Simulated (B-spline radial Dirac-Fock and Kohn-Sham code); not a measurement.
Z = 89 (actinium), transition energy 45.6 keV. Method: a Dirac-Hartree-Slater potential of the neutral atom with a Latter tail (no hole, which puts coefficients of high multipoles low close above an edge), finite nucleus with surface currents. Computed with a B-spline atomic structure program. The K shell is not open to conversion at this energy. Subshells that would emit electrons below 1 keV are left out.

Question: A pure transition shows α(L) = 74900, L1/L2 = 13.8 and L1/L3 = 0.219. What is its multipolarity?
A. E4
B. E2
C. M1
D. E1
E. M2
F. M3
G. E3
H. M4

Answer: F. For comparison, α(L), L1/L2, L1/L3 are E1 0.702, 0.998, 0.889; E2 334, 0.0304, 0.0335; E3 17200, 0.0242, 0.0284; E4 385000, 0.0190, 0.0217; M1 26.3, 8.65, 140; M2 1310, 13.9, 2.26; M4 2.53e+06, 12.2, 0.0649.
